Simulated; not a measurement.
A nudged elastic band was laid between two geometries of CH₄O₂SSi (9 atoms, charge 0, multiplicity 1).

Computed with RKS CAM-B3LYP-D4/6-31G.

```json
{"movable images": "5", "climbing image": "yes", "spring": "5.0 eV/Å²", "optimiser": "quadratic models (default)", "start path": "IDPP", "force threshold": "0.05 eV/Å", "iteration limit": "60", "end points": "relaxed"}
```

Initial state:

```xyz
9
Properties=species:S:1:pos:R:3
O -2.057 0.265 -0.366
C -0.976 0.847 -0.519
Si 0.640 -0.209 -0.363
O 0.013 -1.782 -0.167
S 1.855 0.547 1.326
H -0.946 1.932 -0.707
H 1.554 -0.131 -1.533
H -0.943 -1.901 -0.030
H 0.948 0.385 2.342
```

Final state:

```xyz
9
Properties=species:S:1:pos:R:3
O -1.121 1.436 1.098
C -0.809 1.120 -0.054
Si 0.608 -0.165 -0.403
O -0.002 -1.438 -1.364
S 1.261 -0.746 1.624
H -1.348 1.558 -0.911
H 1.701 0.423 -1.219
H -0.481 -2.218 -1.050
H 0.281 -0.016 2.262
```

What changes between the two ends?

No bond is made or broken. The dihedral H6–C2–Si3–O4 goes from -177 to -55°.

Give the energies along the band, and the barrier.

It converged. The highest image is number 3 of 0 to 6, 1.0 kcal/mol above the first end and 1.7 kcal/mol above the last; the last end lies 0.8 kcal/mol below the first. A vibrational analysis at the climbing image gives one clearly imaginary mode, 66i cm⁻¹: a first-order saddle point. Limits of this set-up: no polarisation functions.

```csv
image,path coordinate (Å),energy (kcal/mol),dihedral H6–C2–Si3–O4 (°)
0,0.00,0.0,-177
1,0.50,0.3,-160
2,1.00,0.9,-139
3,1.50,1.0,-120
4,2.03,0.5,-97
5,2.56,-0.3,-76
6,3.09,-0.8,-55
```

What is the geometry of the highest image?


```xyz
9
Properties=species:S:1:pos:R:3
O -1.805 0.813 0.495
C -0.892 1.061 -0.300
Si 0.612 -0.151 -0.422
O 0.035 -1.683 -0.893
S 1.598 -0.062 1.563
H -0.934 1.964 -0.933
H 1.632 0.220 -1.432
H -0.626 -2.220 -0.437
H 0.469 0.012 2.341
```

What are the harmonic wavenumbers there?

66i, 135, 172, 209, 244, 305, 437, 460, 594, 697, 704, 831, 840, 893, 933, 1409, 1694, 2288, 2566, 2999, 3838 cm⁻¹.

The run took 2.3 min on 1 CPU thread of a shared host.
